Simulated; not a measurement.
Reactions of C$_{2}$H$_{4}$ClN (`CC(=N)Cl`).

Calculated with an electronic-structure code (gas phase, PBE0-D4/def2-TZVP geometries, no zero-point term in ΔE). CBS: MP2 limit from def2 TZ/QZ plus the TZ coupled-cluster correction, frozen cores. This one scheme is used for every species. DFT in def2-TZVPP. B3LYP here is the variant with VWN-RPA as its local correlation; programs differ in this. For Ti outer-core shells are correlated without core-valence functions, which leaves a few kJ/mol of doubt a bond. Scalar relativity is left out up to krypton. Each species was taken in one conformer, which may not be the lowest.

```csv
reaction,ωB97M-V (eV),CCSD/CBS(def2) (eV),ωB97X-V (eV),B3LYP-D4 (eV),CCSD(T)/CBS(def2) (eV)
`CC(=N)Cl` + NH₃ → `N=C(N)Cl` + CH₄,-0.17,-0.08,-0.19,-0.21,-0.08
`CC(=N)Cl` + `C=N` → `C=NC(C)=N` + HCl,-0.14,-0.16,-0.16,-0.13,-0.15
`CC(=N)Cl` + `C#CS` → `C#CSC` + `N=CCl`,0.37,0.37,0.37,0.36,0.37
`CC(=N)Cl` + `[OH][Ti]([SH])([Cl])[Cl]` → `C[O][Ti]([SH])([Cl])[Cl]` + `N=CCl`,0.73,0.71,0.69,0.66,0.70
```

Largest T1 diagnostic: 0.026, for `[OH][Ti]([SH])([Cl])[Cl]`, so its coupled-cluster energy is less sure.

Wall-clock times of runs on species here: PBE0-D4/def2-TZVP vibrational analysis (10 runs), 1.5 s to 2.1 min each. They ran on 2 to 4 threads of various AMD EPYC, Arm Neoverse and Intel Xeon processors (where recorded). Some shared hosts; development build.
